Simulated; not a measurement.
Initial-state core-level shifts of neutral rutherfordium when its valence configuration changes from [Rn] 5f14 6d2 7s2. Calculated with a radial shooting solver on a logarithmic mesh with Libxc functionals: Dirac Kohn-Sham, LDA (Slater exchange, Perdew-Wang correlation), spin-unpolarised, spherical densities, point nucleus; open shells fill j = l - 1/2 first. Shifts are changes of the shell-averaged eigenvalues in eV (positive: less bound).

valence                    3p       4d       5s      6p
5f14 6d1.5 7s2 7p0.5   -1.166   -1.167   -1.171  -1.134
5f12 6d4 7s2          -13.279  -13.079  -12.707  -5.291
5f14 6d4               +1.461   +1.465   +1.483  +1.432
5f14 6d1 7s2 7p1       -2.411   -2.414   -2.422  -2.334
5f13 6d2.5 7s2 7p0.5   -7.782   -7.702   -7.549  -3.931
5f14 7s2 7p2           -5.080   -5.084   -5.098  -4.868
5f14 6d2 7s1 7p1       -1.197   -1.200   -1.200  -1.178
5f13.5 6d2 7s2 7p0.5   -4.444   -4.410   -4.343  -2.555
5f12.5 6d2.5 7s2 7p1  -12.553  -12.416  -12.162  -6.556

Timing: 10 timed runs behind this took 0.22 to 0.25 s of wall time each (median 0.24 s), on one thread (processor not recorded).
